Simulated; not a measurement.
All-electron atom: Fr2+ in [Hg] 6p5. All-electron calculation, scalar-relativistic Kohn-Sham, PBE, spin-polarised, spherical densities, point nucleus; open shells are filled with parallel spins first (spin-orbit coupling, left out, can overturn this in heavy ions). Program: a radial shooting solver on a logarithmic mesh with Libxc functionals.

Unscreened Slater integrals over Kohn-Sham orbitals (hartree). They are taken over the spin-up orbitals.

integral      value
F0(6p,6p)   0.41975
F2(6p,6p)   0.23021
F0(6p,6s)   0.45904
G1(6p,6s)   0.28727
F0(6p,5d)   0.51291
F2(6p,5d)   0.16805
G1(6p,5d)  0.055161
G3(6p,5d)  0.050426
F0(6s,6s)   0.51803
F0(6s,5d)   0.61090
G2(6s,5d)   0.11382
F0(5d,5d)   0.87145
F2(5d,5d)   0.46098
F4(5d,5d)   0.31179

Derived for the open shells (J is the average intra-shell exchange parameter used in DFT+U). 6p: J = F2/5 = 0.04604 hartree.

The calculation behind this took 0.32 s of wall time on one thread (processor not recorded).
